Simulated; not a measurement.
Consider the redistribution: `[F][GeH2][SH]` + `FC(F)(F)[SiH2]Cl` → `[F][GeH2][C](F)(F)F` + `S[SiH2]Cl`.

Calculated with an electronic-structure code (gas phase, PBE0-D4/def2-TZVP geometries, no zero-point term in ΔE). CCSD(T)/CBS adds triple-zeta CCSD(T) − MP2 to the extrapolated MP2 energy (def2 sets, frozen cores). Functionals use def2-TZVPP. HSE06 is defined as in plane-wave codes. For Ge outer-core shells are correlated without core-valence functions, which leaves a few kJ/mol of doubt a bond. Scalar relativity is left out up to krypton. One conformer a species, not always the lowest.

`[F][GeH2][SH]`:

Z-matrix (Å, degrees):
```
Ge
S 1 2.200
F 1 1.741 2 109.3
H 1 1.532 2 112.0 3 -116.0
H 1 1.530 2 107.9 3 115.4
H 2 1.343 1 94.0 3 77.5
```

`FC(F)(F)[SiH2]Cl`:

Cartesian coordinates in Å:
```
F 1.817 0.503 0.342
C 0.757 -0.295 0.535
F 0.504 -0.308 1.859
F 1.126 -1.538 0.191
Si -0.811 0.305 -0.421
Cl -0.378 0.310 -2.411
H -1.898 -0.653 -0.135
H -1.117 1.674 0.040
```

`[F][GeH2][C](F)(F)F`:

```xyz
8

F     0.803    1.122   -1.687
Ge    0.847   -0.151   -0.512
C    -0.829    0.078    0.568
F    -0.876    1.262    1.187
F    -0.894   -0.874    1.518
F    -1.933   -0.030   -0.180
H     2.075    0.074    0.372
H     0.807   -1.481   -1.265
```

`S[SiH2]Cl`:

Z-matrix (Å, degrees):
```
Si
Cl 1 2.054
S 1 2.120 2 112.9
H 1 1.478 2 108.5 3 -116.6
H 1 1.479 2 106.5 3 122.3
H 3 1.344 1 94.3 2 70.4
```

Problem. Is it downhill or uphill in electronic energy at CCSD(T)/CBS, and by how much? (Best estimate.)

Solution. The program gave: Nearly level: ΔE = +0.03 eV.

Problem. What do these levels give: LDA (SPW92), revPBE-D4, r2SCANh-D4, HSE06-D4, PBE-QIDH, HF/CBS(def2)? (Estimate.)

Solution. The calculation gave: LDA (SPW92) 0.01, revPBE-D4 0.01, r2SCANh-D4 0.03, HSE06-D4 0.02, PBE-QIDH 0.02, HF/CBS(def2) 0.08 eV.

Largest T1 diagnostic among the species: 0.013.

Leaving LDA and LC-ωPBE aside and taking each functional with its dispersion term where it has one, the values, not all of them listed here, spread over 0.04 eV, from revPBE-D4 to BHLYP-D4. In def2-TZVPP, CCSD(T) changes the Hartree–Fock value by −0.06 eV (the triples alone add −0.00 eV) and MP2 changes it by −0.07 eV.

Wall times of runs on species here (6 to 8 atoms): revPBE-D4/def2-TZVPP single point (4 runs), 1.2 to 3 s each on 2 to 4 threads; HSE06-D4/def2-TZVPP single point (2 runs), 2.1 to 2.3 s each on 2 threads; BHLYP-D4/def2-TZVPP single point (4 runs), 1.8 to 4.9 s each on 2 to 4 threads; LC-wPBE/def2-TZVPP single point, 3.8 s on 4 threads; PBE0-D4/def2-TZVP relaxation (4 runs), 16 to 41 s each on 2 to 4 threads; CCSD(T)/def2-TZVPP single point (4 runs), 13 s to 4.9 min each on 2 to 4 threads. They ran on Arm Neoverse N1 or Arm Neoverse V1 (where recorded). Some hosts were shared, and the program was a development build.
